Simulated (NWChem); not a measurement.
System: C3H7Cu; SMILES of its parts C=C.[CH3][Cu]

Here is an NWChem input.

```
start job
memory heap 200 mb stack 900 mb global 1100 mb
geometry units angstroms noautoz
  Cu     0.324966     0.243686     0.002990
  C      0.270452     2.147995     0.000787
  H     -0.772442     2.503319    -0.028535
  H      0.763104     2.603200    -0.869982
  H      0.715561     2.606083     0.895175
  C      1.099545    -1.566070     0.006864
  C     -0.280873    -1.633154     0.002538
  H      1.670534    -1.701434    -0.910214
  H      1.664814    -1.700272     0.927660
  H     -0.834995    -1.823350     0.920256
  H     -0.829254    -1.824498    -0.918394
end
basis spherical
  * library 6-31g*
end
dft
  xc mn15
  grid fine
  iterations 150
  mulliken
end
task dft gradient
```

Output (shortened):

```
             Northwest Computational Chemistry Package (NWChem) 7.3.0
             --------------------------------------------------------

 C1  symmetry detected

                             Geometry "geometry" -> ""
                             -------------------------

 Output coordinates in angstroms (scale by  1.889725989 to convert to a.u.)

  No.       Tag          Charge          X              Y              Z
 ---- ---------------- ---------- -------------- -------------- --------------
    1 Cu                  29.0000    -0.00632676     0.21773938     0.00021042
    2 C                    6.0000     0.01151026     2.12274625     0.00000012
    3 H                    1.0000    -1.01722426     2.51744707    -0.02567817
    4 H                    1.0000     0.51836634     2.55985160    -0.87188982
    5 H                    1.0000     0.47649140     2.56263973     0.89341089
    6 C                    6.0000     0.69897426    -1.62012753    -0.00009913
    7 C                    6.0000    -0.68300234    -1.63473992    -0.00011596
    8 H                    1.0000     1.26153798    -1.77608980    -0.91911041
    9 H                    1.0000     1.26161788    -1.77668776     0.91877276
   10 H                    1.0000    -1.24107282    -1.80474383     0.91917074
   11 H                    1.0000    -1.24113363    -1.80413185    -0.91948848

 Effective nuclear repulsion energy (a.u.)     245.0842247169

                                 NWChem DFT Module
                                 -----------------

 Summary of "ao basis" -> "ao basis" (spherical)
 ------------------------------------------------------------------------------
       Tag                 Description            Shells   Functions and Types
 ---------------- ------------------------------  ------  ---------------------
 Cu                          6-31g*                 12       34   5s4p2d1f
 C                           6-31g*                  6       14   3s2p1d
 H                           6-31g*                  2        2   2s

            General Information
            -------------------
          SCF calculation type: DFT
          Wavefunction type:  closed shell.
          No. of atoms     :    11
          No. of electrons :    54
           Alpha electrons :    27
            Beta electrons :    27
          Charge           :     0
          Spin multiplicity:     1
          Use of symmetry is: off; symmetry adaption is: off
          Maximum number of iterations: 150
          AO basis - number of functions:    90
                     number of shells:    44
          Convergence on energy requested:  1.00D-06
          Convergence on density requested:  1.00D-05
          Convergence on gradient requested:  5.00D-04

              XC Information
              --------------
                         MN15 Method XC Functional
                     Hartree-Fock (Exact) Exchange  0.440
                          MN15 Exchange Functional  1.000
                        MN15 Correlation Potential  1.000

             Grid Information
             ----------------
          Grid used for XC integration:  fine
          Radial quadrature: Mura-Knowles
          Angular quadrature: Lebedev.
          Tag              B.-S. Rad. Rad. Pts. Rad. Cut. Ang. Pts.
          ---              ---------- --------- --------- ---------
          Cu                  1.35      140           8.0       974
          C                   0.70       70          11.0       590
          H                   0.35       60          12.0       590
          Grid pruning is: on
          Number of quadrature shells:   770
          Spatial weights used:  Erf1

      Superposition of Atomic Density Guess
      -------------------------------------

 Sum of atomic energies:       -1755.11609650

      Non-variational initial energy
      ------------------------------

 Total energy =   -1757.106166
 1-e energy   =   -2926.091473
 2-e energy   =     923.901082
 HOMO         =      -0.318324
 LUMO         =      -0.066390

     ---------------------------------------------
      Total Density - Mulliken Population Analysis
     ---------------------------------------------

    Atom       Charge   Shell Charges
 -----------   ------   -------------------------------------------------------
    1 Cu  29    28.98   2.00  2.00  6.00  2.00  6.00  0.56  0.26  0.27  0.05  6.59  3.24  0.01
    2 C    6     7.19   2.00  0.72  2.14  0.76  1.55  0.02
    3 H    1     0.75   0.46  0.29
    4 H    1     0.75   0.46  0.29
    5 H    1     0.75   0.46  0.29
    6 C    6     6.34   2.00  0.72  1.87  0.65  1.07  0.03
    7 C    6     6.34   2.00  0.72  1.87  0.65  1.07  0.03
    8 H    1     0.73   0.45  0.27
    9 H    1     0.72   0.45  0.27
   10 H    1     0.73   0.45  0.27
   11 H    1     0.73   0.45  0.27

   convergence    iter        energy       DeltaE   RMS-Dens  Diis-err
 ---------------- ----- ----------------- --------- --------- ---------
 d= 0,ls=0.0,diis     1  -1758.5599340538 -2.00D+03  1.47D-01  2.48D+00
 d= 0,ls=0.0,diis     2  -1740.8440149272  1.77D+01  1.38D-01  2.32D+02
 d= 0,ls=0.0,diis     3  -1758.6552344595 -1.78D+01  6.37D-03  2.60D+00
 d= 0,ls=0.0,diis     4  -1758.7945271252 -1.39D-01  3.08D-03  1.34D-01
 d= 0,ls=0.0,diis     5  -1758.8015547141 -7.03D-03  8.76D-04  1.36D-02
  Resetting Diis
 d= 0,ls=0.0,diis     6  -1758.8032237449 -1.67D-03  2.18D-04  8.03D-04
 d= 0,ls=0.0,diis     7  -1758.8033157716 -9.20D-05  8.50D-05  1.79D-05
 d= 0,ls=0.0,diis     8  -1758.8033124238  3.35D-06  5.63D-05  1.02D-04
 d= 0,ls=0.0,diis     9  -1758.8033183526 -5.93D-06  1.51D-05  2.23D-06
 d= 0,ls=0.0,diis    10  -1758.8033185809 -2.28D-07  1.14D-05  7.63D-07
 d= 0,ls=0.0,diis    11  -1758.8033186436 -6.27D-08  2.45D-06  3.49D-08

         Total DFT energy =    -1758.803318643648
      One electron energy =    -2932.271542556029
           Coulomb energy =     1014.528576275676
    Exchange-Corr. energy =      -86.144577080151
 Nuclear repulsion energy =      245.084224716856

 Numeric. integr. density =       53.999998853241

                       DFT Final Molecular Orbital Analysis
                       ------------------------------------

 Vector   25  Occ=2.000000D+00  E=-3.048340D-01
              MO Center= -3.2D-02,  1.4D-01,  8.6D-04, r^2= 9.4D-01
   Bfn.  Coefficient  Atom+Function         Bfn.  Coefficient  Atom+Function
  ----- ------------  ---------------      ----- ------------  ---------------
    20      0.665709   1 Cu d  0             25      0.399921   1 Cu d  0
    10     -0.151746   1 Cu s                60     -0.136010   6 C  s
    14      0.132828   1 Cu s                72      0.123785   7 C  py
    38      0.116736   2 C  py               12     -0.109649   1 Cu py
    58      0.090226   6 C  py               42      0.088051   2 C  py

 Vector   26  Occ=2.000000D+00  E=-3.002123D-01
              MO Center=  2.7D-02,  3.9D-01,  2.2D-03, r^2= 1.1D+00
   Bfn.  Coefficient  Atom+Function         Bfn.  Coefficient  Atom+Function
  ----- ------------  ---------------      ----- ------------  ---------------
    19      0.685339   1 Cu d -1             24      0.416188   1 Cu d -1
    54     -0.158316   5 H  s                52      0.154019   4 H  s
    39     -0.140271   2 C  pz               53     -0.099373   5 H  s
    51      0.096947   4 H  s                88      0.092958  10 H  s
    90     -0.092638  11 H  s                77     -0.077248   7 C  pz

 Vector   27  Occ=2.000000D+00  E=-2.457223D-01
              MO Center=  1.1D-02,  1.2D+00,  5.7D-04, r^2= 2.3D+00
   Bfn.  Coefficient  Atom+Function         Bfn.  Coefficient  Atom+Function
  ----- ------------  ---------------      ----- ------------  ---------------
    38      0.372680   2 C  py               10      0.307618   1 Cu s
    14     -0.296085   1 Cu s                22     -0.261954   1 Cu d  2
    42      0.247877   2 C  py                6     -0.180068   1 Cu s
    27     -0.156955   1 Cu d  2             12     -0.149035   1 Cu py
    20     -0.111026   1 Cu d  0             72      0.103934   7 C  py

 Vector   28  Occ=0.000000D+00  E=-2.554104D-02
              MO Center= -1.3D-02, -7.0D-01,  3.1D-06, r^2= 3.3D+00
   Bfn.  Coefficient  Atom+Function         Bfn.  Coefficient  Atom+Function
  ----- ------------  ---------------      ----- ------------  ---------------
    62      0.374958   6 C  py               76     -0.368161   7 C  py
    58      0.319928   6 C  py               72     -0.313359   7 C  py
    15      0.311708   1 Cu px               18      0.292923   1 Cu d -2
    11      0.225312   1 Cu px               50      0.179990   3 H  s
    23      0.169819   1 Cu d -2              7     -0.111828   1 Cu px

[...]

                         DFT ENERGY GRADIENTS

    atom               coordinates                        gradient
                 x          y          z           x          y          z
   1 Cu     -0.011956   0.411468   0.000398   -0.000015   0.003919   0.000002
   2 C       0.021751   4.011409   0.000000   -0.000209   0.004297  -0.000027
   3 H      -1.922275   4.757285  -0.048525    0.000163  -0.000115   0.000010
   4 H       0.979570   4.837418  -1.647633    0.000022  -0.000174   0.000074
   5 H       0.900438   4.842687   1.688302    0.000017  -0.000177  -0.000065
   6 C       1.320870  -3.061597  -0.000187    0.004785  -0.002720   0.000002
   7 C      -1.290687  -3.089211  -0.000219   -0.004766  -0.002968  -0.000003
   8 H       2.383961  -3.356323  -1.736867   -0.000041  -0.000509   0.000515
   9 H       2.384112  -3.357453   1.736229   -0.000027  -0.000513  -0.000508
  10 H      -2.345288  -3.410471   1.736981    0.000038  -0.000524  -0.000509
  11 H      -2.345402  -3.409315  -1.737581    0.000032  -0.000516   0.000508
```

Level: MN15/6-31G* (spherical d). Coordinates come from a B3LYP/6-31G* (spherical d) optimisation.
